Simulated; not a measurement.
Consider the redistribution: `[CH3][SnH2][SiH3]` + `CNB[SiH3]` → `[CH3][SnH2][BH][SiH3]` + `CN[SiH3]`.

Program: an electronic-structure code. Geometries: PBE0-D4/def2-TZVP. ΔE: electronic, gas phase. CCSD(T)/CBS is the MP2 limit (def2-TZVPP, def2-QZVPP) plus CCSD(T) − MP2 in def2-TZVPP, frozen cores. Functionals use def2-TZVPP. def2 core potentials past Kr. For Sn outer-core shells are correlated without core-valence functions, which leaves a few kJ/mol of doubt a bond. One conformer a species, not always the lowest.

(1) Is it downhill or uphill in electronic energy at CCSD(T)/CBS, and by how much? (Estimate.)

(2) What do these levels give: PBE0, MP2/def2-TZVPP, SCS-MP2/def2-TZVPP, CCSD/def2-TZVPP, HF/def2-QZVPP, SCS-MP2/def2-QZVPP? (Best estimate.)

Largest T1 diagnostic among the species: 0.014.

Results:

(1) Computed: Uphill: ΔE = +147.4 kJ/mol.

(2) The program gave: PBE0 162.1, MP2/def2-TZVPP 148.9, SCS-MP2/def2-TZVPP 145.0, CCSD/def2-TZVPP 145.5, HF/def2-QZVPP 133.1, SCS-MP2/def2-QZVPP 143.7 kJ/mol.

In def2-TZVPP, CCSD(T) changes the Hartree–Fock value by +14.9 kJ/mol (the triples alone add +3.6 kJ/mol) and MP2 changes it by +14.7 kJ/mol. The D4 term adds −3.4 kJ/mol with B3LYP and −1.9 kJ/mol with PBE0; it sums over pairs of atoms, weighted by their polarisabilities, and B3LYP, whose exchange is more repulsive, gets the larger term.

B3LYP here is the variant with VWN-RPA as its local correlation; programs differ in this.

Wall-clock times of runs on species here (10 to 13 atoms): PBE0-D4/def2-TZVPP single point (4 runs), 2.7 to 5.5 s each; MP2/def2-QZVPP single point (4 runs), 18 to 46 s each; PBE0-D4/def2-TZVP vibrational analysis (3 runs), 2 to 3.5 min each; CCSD(T)/def2-TZVPP single point (4 runs), 53 s to 9.9 min each. They ran on 2 to 4 threads of Arm Neoverse V1 (where recorded). Some hosts were shared, and the program was a development build.
